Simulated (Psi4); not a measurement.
C4F5, charge +1, singlet, at a GFN2-xTB geometry (a state made from the parent by changing its charge); CAM-B3LYP/6-31G (Psi4).

Input for Psi4:
```
memory 2 GB

molecule {
1 1
  F     2.74319844    0.80424423    0.24597175
  C     1.89924300   -0.14719018    0.45865476
  F     2.36405156   -1.08724520    1.20896925
  C     0.64006218   -0.09860538    0.05832470
  C    -0.52668321   -0.19666362   -0.59364375
  F    -0.63406909   -0.77543006   -1.77271807
  C    -1.74391453    0.32039394   -0.05729816
  F    -2.85123199    0.23536623   -0.66027478
  F    -1.80108722    0.90444162    1.06736016
}

set basis 6-31g

energy('cam-b3lyp')
print_variables()
```

What does Psi4 print? Leave out banner, timings and long lists.


```
   => Loading Basis Set <=

    Name: 6-31G
    Role: ORBITAL
    Keyword: BASIS

         ---------------------------------------------------------
                                   SCF
               by Justin Turney, Rob Parrish, Andy Simmonett
                          and Daniel G. A. Smith
                              RKS Reference
         ---------------------------------------------------------

  ==> Geometry <==

    Molecular point group: c1
    Full point group: C1

    Geometry (in Angstrom), charge = 1, multiplicity = 1:

       Center              X                  Y                   Z               Mass
    ------------   -----------------  -----------------  -----------------  -----------------
         F            2.744449225677     0.803676039154     0.245348177567    18.998403162730
         C            1.900493785677    -0.147758370846     0.458031187567    12.000000000000
         F            2.365302345677    -1.087813390846     1.208345677567    18.998403162730
         C            0.641312965677    -0.099173570846     0.057701127567    12.000000000000
         C           -0.525432424323    -0.197231810846    -0.594267322433    12.000000000000
         F           -0.632818304323    -0.775998250846    -1.773341642433    18.998403162730
         C           -1.742663744323     0.319825749154    -0.057921732433    12.000000000000
         F           -2.849981204323     0.234798039154    -0.660898352433    18.998403162730
         F           -1.799836434323     0.903873429154     1.066736587567    18.998403162730

  Running in c1 symmetry.

  Rotational constants: A =      0.10346  B =      0.02666  C =      0.02385 [cm^-1]
  Rotational constants: A =   3101.52246  B =    799.25222  C =    714.88291 [MHz]
  Nuclear repulsion =  437.490478140568086

  Charge       = 1
  Multiplicity = 1
  Electrons    = 68
  Nalpha       = 34
  Nbeta        = 34

  ==> Algorithm <==

  SCF Algorithm Type is DF.
  DIIS enabled.
  MOM disabled.
  Fractional occupation disabled.
  Guess Type is SAD.
  Energy threshold   = 1.00e-06
  Density threshold  = 1.00e-06
  Integral threshold = 1.00e-12

  ==> Primary Basis <==

  Basis Set: 6-31G
    Blend: 6-31G
    Number of shells: 45
    Number of basis functions: 81
    Number of Cartesian functions: 81
    Spherical Harmonics?: false
    Max angular momentum: 1

  ==> DFT Potential <==

   => LibXC <=

    Version 7.1.2
    S. Lehtola, C. Steigemann, M. J. T. Oliveira, and M. A. L. Marques,  SoftwareX 7, 1–5 (2018) (10.1016/j.softx.2017.11.002)

   => Composite Functional: CAM-B3LYP <=

    CAM-B3LYP Hyb-GGA Exchange-Correlation Functional

    T. Yanai, D. P. Tew, and N. C. Handy,  Chem. Phys. Lett. 393, 51 (2004) (10.1016/j.cplett.2004.06.011)

    Deriv               =              1
    GGA                 =           TRUE
    Meta                =          FALSE

    Exchange Hybrid     =           TRUE
    MP2 Hybrid          =          FALSE

   => Exchange Functionals <=

    0.3500         Becke 88 [omega = 0.3300]
    0.4600   Short-range recipe for B88 functional - erf [omega = 0.3300]

   => Exact (HF) Exchange <=

    0.4600            HF,LR [omega = 0.3300]
    0.1900               HF

   => Correlation Functionals <=

    0.1900   Vosko, Wilk & Nusair (VWN5)
    0.8100   Lee, Yang & Parr

   => LibXC Density Thresholds  <==

    XC_HYB_GGA_XC_CAM_B3LYP:  1.00E-14

   => Molecular Quadrature <=

    Radial Scheme          =       TREUTLER
    Pruning Scheme         =           NONE
    Nuclear Scheme         =       TREUTLER

    Blocking Scheme        =         OCTREE
    BS radius alpha        =              1
    Pruning alpha          =              1
    Radial Points          =             75
    Spherical Points       =            302
    Total Points           =         190931
    Total Blocks           =           1467
    Max Points             =            256
    Max Functions          =             71
[...]
    K tasked:                   Yes
    wK tasked:                  Yes
    Omega:                3.300E-01
    Algorithm:                 Core
    Schwarz Cutoff:           1E-12
    Mask sparsity (%):      10.5167
    Fitting Condition:        1E-10

   => Auxiliary Basis Set <=

  Basis Set: (6-31G AUX)
    Blend: CC-PVDZ-JKFIT
    Number of shells: 216
    Number of basis functions: 729
    Number of Cartesian functions: 729
    Spherical Harmonics?: false
    Max angular momentum: 3

  Minimum eigenvalue in the overlap matrix is 1.2774775034E-03.
  Reciprocal condition number of the overlap matrix is 2.9664356531E-04.
    Using symmetric orthogonalization.

  ==> Pre-Iterations <==

  SCF Guess: Superposition of Atomic Densities via on-the-fly atomic UHF (no occupation information).

   -------------------------
    Irrep   Nso     Nmo
   -------------------------
     A         81      81
   -------------------------
    Total      81      81
   -------------------------

  ==> Iterations <==

                           Total Energy        Delta E     RMS |[F,P]|

   @DF-RKS iter SAD:  -651.04677122792521   -6.51047e+02   0.00000e+00
   @DF-RKS iter   1:  -650.58315782855198    4.63613e-01   7.59142e-03 DIIS/ADIIS
   @DF-RKS iter   2:  -650.47390805454665    1.09250e-01   9.93578e-03 DIIS/ADIIS
   @DF-RKS iter   3:  -650.77949310421900   -3.05585e-01   7.85048e-04 DIIS/ADIIS
   @DF-RKS iter   4:  -650.78042263174723   -9.29528e-04   6.29340e-04 DIIS/ADIIS
   @DF-RKS iter   5:  -650.78140962933924   -9.86998e-04   1.02027e-04 DIIS/ADIIS
   @DF-RKS iter   6:  -650.78144182081803   -3.21915e-05   6.33223e-05 DIIS
   @DF-RKS iter   7:  -650.78145422455145   -1.24037e-05   1.56485e-05 DIIS
   @DF-RKS iter   8:  -650.78145493317834   -7.08627e-07   5.70196e-06 DIIS
   @DF-RKS iter   9:  -650.78145504307724   -1.09899e-07   1.76643e-06 DIIS
   @DF-RKS iter  10:  -650.78145505210728   -9.03003e-09   3.59801e-07 DIIS
  Energy and wave function converged.

  ==> Post-Iterations <==

   Electrons on quadrature grid:
      Ntotal   =   68.0000032396 ; deviation = 3.240e-06

    Orbital Energies [Eh]
    ---------------------

    Doubly Occupied:

[...]
      34A     -0.583770

    Virtual:

[...]
    Final Occupation by Irrep:
              A
    DOCC [    34 ]
    NA   [    34 ]
    NB   [    34 ]

  @DF-RKS Final Energy:  -650.78145505210728

   => Energetics <=

    Nuclear Repulsion Energy =            437.4904781405680865
    One-Electron Energy =               -1752.4479160934572519
    Two-Electron Energy =                 718.6990817116778771
    DFT Exchange-Correlation Energy =     -54.5230988108958741
    Empirical Dispersion Energy =           0.0000000000000000
    VV10 Nonlocal Energy =                  0.0000000000000000
    Total Energy =                       -650.7814550521072761

Computation Completed

Properties will be evaluated at   0.000000,   0.000000,   0.000000 [a0]

Properties computed using the SCF density matrix

 Multipole Moments:

 ------------------------------------------------------------------------------------
     Multipole            Electronic (a.u.)      Nuclear  (a.u.)        Total (a.u.)
 ------------------------------------------------------------------------------------

 L = 1.  Multiply by 2.5417464519 to convert [e a0] to [Debye]
 Dipole X            :         -1.0020670            0.1630912           -0.8389757
 Dipole Y            :          0.3471741           -0.0740871            0.2730869
 Dipole Z            :          0.2873793           -0.0813081            0.2060711
 Magnitude           :                                                    0.9060475

 ------------------------------------------------------------------------------------

  Variable Map:
  ----------------------------------------------------------------------------
[...]
  Array Variable Map:
  ----------------------------------------------------------------------------
[...]
[...]
```
